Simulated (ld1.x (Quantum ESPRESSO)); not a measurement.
## What one change does to a pseudopotential (Po, TM)

```
Element                 : polonium
Generator               : ld1.x (Quantum ESPRESSO) 7.5
Type                    : norm-conserving Troullier–Martins (Kleinman–Bylander form)
Functional              : PBE
Relativity              : scalar-relativistic
Frozen core             : [Xe] 4f14 5d10
Valence charge          : 6
Reference configuration : 6s2 6p4
Partial waves           : 6s (bound): rc 1.40 bohr; 6p (bound): rc 2.25 bohr; 6d channel at 0.45 Ry: rc 1.90 bohr
Local potential         : all-electron potential smoothed inside 1.15 bohr (lloc = -1)
Core correction         : a·sin(br)/r model core, default radius (core density twice the valence density)
```

Change: local potential the s channel.

Cutoffs: the cutoffs (Ry, on a coarse ladder) from which the occupation-weighted sum of valence levels, in a spherical-Bessel basis at the reference potential, stays within 10 and 1 mRy of its value at 400 Ry; they do not see the model core or the augmentation charge, which bear on the density cutoff. Errors are all-electron minus pseudo energies relative to the spin-unpolarised reference configuration.

Q: What does the change do?

A: The potential gets harder (60 Ry and 180 Ry → 70 Ry and 180 Ry); the bound ghosts move from d, p, s to d; the errors of the 7 common tests hardly move; the range in which the p phases agree widens (upper end 2.8 → 4.7). In the separable form a ghost depends on how the local part lies against the semilocal potential of the channel, so the choice of the local part can create or remove one.

| quantity | base | changed |
| --- | --- | --- |
| cutoff, loose | 60 Ry | 70 Ry |
| cutoff, tight | 180 Ry | 180 Ry |
| loose cutoff by channel (10 mRy a level) | s 40 Ry, p 18 Ry | p 10 Ry, s 40 Ry |
| bound ghosts | d, s, p | d |
| error for 6s2 6p3, meV [ΔE 9.21 eV] | -8.7 | -9.5 |
| error for 6s2 6p2, meV [ΔE 26.20 eV] | -48 | -50 |
| error for 6s2 6p1, meV [ΔE 51.71 eV] | -162 | -161 |
| error for 6s1 6p4, meV [ΔE 21.36 eV] | -62 | -63 |
| error for 6s2 6p0, meV [ΔE 86.31 eV] | -420 | -392 |
| error for 6s0 6p6, meV [ΔE 23.23 eV] | -177 | -185 |
| error for 6s2 6p4.3, meV [ΔE -1.38 eV] | +0.6 | +0.5 |
| s: phases at 2.46 bohr within 0.05 rad from the reference energy up to (Ry; the scan ends near 5) | 1.1 | 0.4 |
| p: phases at 2.46 bohr within 0.05 rad from the reference energy up to (Ry; the scan ends near 5) | 2.8 | 4.7 |
| d: phases at 2.46 bohr within 0.05 rad from the reference energy up to (Ry; the scan ends near 5) | 1.2 | 1.3 |

 A true bound ghost makes a file unfit for plane-wave use even where its test errors are small: the radial tests pick states by their node count and pass the ghost by.

Time and hardware: two timed runs behind this needed 1.3 s of wall time each, on one thread (processor not recorded).
